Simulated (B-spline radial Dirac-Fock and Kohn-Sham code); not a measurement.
Model: Dirac-Fock ΔSCF + Breit + QED. Program: a radial B-spline solver. Free neutral atoms.

Q: Order these X-ray lines by photon energy, lowest first.
A. Fm Kβ3
B. Np Kα1
C. At Kβ2'
D. U Kβ2''
E. Rn Kβ2'
F. Re Kα1

A: F (61136.6 eV), C (94960.8 eV), E (97594.1 eV), B (101054.4 eV), D (114309.6 eV), A (135134.2 eV).

Values without a named source are computed, but for edge energies of neutral atoms, which are taken from tables.
